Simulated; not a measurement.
Species: Pa. Configuration: [Rn] 5f2 6d1 7s2. All-electron calculation, scalar-relativistic Kohn-Sham, LDA (Slater exchange, VWN5 correlation), spin-polarised, spherical densities, finite nucleus; open shells are filled with parallel spins first (spin-orbit coupling, left out, can overturn this in heavy ions); Fermi nuclear charge, rms radius 5.6995 fm; hard spherical wall at 15 bohr. Program: a radial shooting solver on a logarithmic mesh with Libxc functionals.

Unscreened Slater integrals over Kohn-Sham orbitals (hartree). They are taken over the spin-up orbitals.

| integral | value |
|---|---|
| F0(6d,6d) | 0.27997 |
| F2(6d,6d) | 0.14299 |
| F4(6d,6d) | 0.093316 |
| F0(6d,5f) | 0.34751 |
| F2(6d,5f) | 0.11882 |
| F4(6d,5f) | 0.065312 |
| G1(6d,5f) | 0.087532 |
| G3(6d,5f) | 0.060077 |
| G5(6d,5f) | 0.043790 |
| F0(6d,7s) | 0.24307 |
| G2(6d,7s) | 0.097659 |
| F0(6d,6p) | 0.34102 |
| F2(6d,6p) | 0.14865 |
| G1(6d,6p) | 0.15240 |
| G3(6d,6p) | 0.094914 |
| F0(5f,5f) | 0.57849 |
| F2(5f,5f) | 0.27781 |
| F4(5f,5f) | 0.17793 |
| F6(5f,5f) | 0.12938 |
| F0(5f,7s) | 0.27779 |
| G3(5f,7s) | 0.023622 |
| F0(5f,6p) | 0.51525 |
| F2(5f,6p) | 0.24111 |
| G2(5f,6p) | 0.18182 |
| G4(5f,6p) | 0.12998 |
| F0(7s,7s) | 0.22247 |
| F0(7s,6p) | 0.27385 |
| G1(7s,6p) | 0.026276 |
| F0(6p,6p) | 0.48356 |
| F2(6p,6p) | 0.26359 |

Derived for the open shells (J is the average intra-shell exchange parameter used in DFT+U). 5f: F4/F2 = 0.640, F6/F2 = 0.466, J = (286 F2 + 195 F4 + 250 F6)/6435 = 0.02277 hartree. 6d: Racah B = F2/49 - 5 F4/441 = 0.001860 hartree, C = 35 F4/441 = 0.007406 hartree, C/B = 3.98, F4/F2 = 0.653, J = (F2 + F4)/14 = 0.01688 hartree.

Timing: the calculation behind this took 0.31 s (wall time) on one thread (processor not recorded).
